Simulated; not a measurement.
Pa, configuration [Rn] 5f2 6d1 7s2 (the NIST ground configuration). Calculated with a radial shooting solver on a logarithmic mesh with Libxc functionals: scalar-relativistic Kohn-Sham, r2SCAN, spin-unpolarised, spherical densities, finite nucleus; meta-GGA in the generalised Kohn-Sham scheme; Fermi nuclear charge, rms radius 5.6995 fm.

Radial electron density D(r) = 4 pi r^2 rho(r):

| r (bohr) | D(r) (e/bohr) |
|---|---|
| 0.0008901 | 17.84 |
| 0.001045 | 22.05 |
| 0.001226 | 27.11 |
| 0.001438 | 33.14 |
| 0.001688 | 40.21 |
| 0.001981 | 48.40 |
| 0.002325 | 57.70 |
| 0.002728 | 68.03 |
| 0.003227 | 79.74 |
| 0.003787 | 91.32 |
| 0.004444 | 102.8 |
| 0.005215 | 113.3 |
| 0.00612 | 122.1 |
| 0.007182 | 128.2 |
| 0.008428 | 130.9 |
| 0.00989 | 130.1 |
| 0.01161 | 126.1 |
| 0.01362 | 120.6 |
| 0.01598 | 116.1 |
| 0.01876 | 115.7 |
| 0.02201 | 121.8 |
| 0.02583 | 135.1 |
| 0.03031 | 153.0 |
| 0.03557 | 169.7 |
| 0.04174 | 178.1 |
| 0.04899 | 174.0 |
| 0.05749 | 159.7 |
| 0.06746 | 144.9 |
| 0.07917 | 141.2 |
| 0.09365 | 153.0 |
| 0.1099 | 168.1 |
| 0.129 | 168.9 |
| 0.1513 | 147.8 |
| 0.1776 | 118.2 |
| 0.2084 | 103.3 |
| 0.2446 | 110.5 |
| 0.287 | 122.0 |
| 0.3368 | 115.4 |
| 0.3953 | 88.72 |
| 0.4638 | 59.80 |
| 0.5443 | 43.57 |
| 0.6388 | 38.59 |
| 0.7496 | 34.87 |
| 0.8797 | 27.62 |
| 1.032 | 19.46 |
| 1.211 | 13.76 |
| 1.422 | 10.61 |
| 1.668 | 8.324 |
| 1.958 | 5.987 |
| 2.297 | 3.844 |
| 2.718 | 2.285 |
| 3.189 | 1.482 |
| 3.743 | 1.056 |
| 4.392 | 0.7458 |
| 5.154 | 0.4661 |
| 6.048 | 0.2401 |
| 7.098 | 0.09754 |
| 8.329 | 0.03040 |
| 9.775 | 0.007180 |
| 11.47 | 0.001275 |
| 13.46 | 0.0001696 |

D(r) has 4 maxima, at r = 0.00877, 0.0431, 0.120, 0.299 bohr, and minima at 0.0176, 0.0761, 0.212 bohr, inside which lie 1.85, 10.87, 30.03 electrons.

Cost: the calculation behind this needed 0.21 s on one thread (processor not recorded).
